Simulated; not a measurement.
Results of a calculation; reference values are marked as such.
Species: Bk14+. Configuration: [Hg] 5f2 6p1. Level of theory: Dirac Kohn-Sham, PBE, spin-unpolarised, spherical densities, finite nucleus; open shells are shared between the two j in proportion to 2j + 1; Fermi nuclear charge, rms radius 5.82 fm (estimated from 0.836 A^(1/3) + 0.57 fm) (a radial shooting solver on a logarithmic mesh with Libxc functionals).

Normalised radial functions P(r) = r R(r) (large component), r in bohr:

r,6p1/2,6p3/2
0.0006898,0.0140,0.0011
0.0009127,0.0179,0.0018
0.001217,0.0231,0.0030
0.001611,0.0297,0.0050
0.002148,0.0388,0.0083
0.002865,0.0510,0.0137
0.003791,0.0670,0.0221
0.005056,0.0888,0.0355
0.006744,0.1171,0.0557
0.008923,0.1509,0.0841
0.0119,0.1900,0.1231
0.01575,0.2255,0.1687
0.021,0.2451,0.2144
0.02801,0.2240,0.2391
0.03706,0.1391,0.2124
0.04943,-0.0240,0.1022
0.06593,-0.2222,-0.0893
0.08724,-0.3356,-0.2759
0.1164,-0.2254,-0.3092
0.154,0.1174,-0.0725
0.2053,0.4424,0.3159
0.2739,0.3258,0.4347
0.3624,-0.2399,0.0294
0.4833,-0.6709,-0.5520
0.6395,-0.3252,-0.5478
0.8529,0.5871,0.2228
1.138,1.1255,0.9852
1.505,0.8737,0.9876
2.007,0.3366,0.4717
2.677,0.0583,0.1020
3.543,0.0041,0.0091

6p1/2: eigenvalue -245.05 eV, 4 radial nodes at r = 0.0477, 0.142, 0.326, 0.713 bohr, <r> = 1.21 bohr, 90 % of the charge inside 1.69 bohr. 6p3/2: eigenvalue -221.77 eV, 4 radial nodes at r = 0.0583, 0.163, 0.367, 0.796 bohr, <r> = 1.33 bohr, 90 % of the charge inside 1.85 bohr.

The calculation behind this needed 0.18 s of wall time on one thread (processor not recorded).
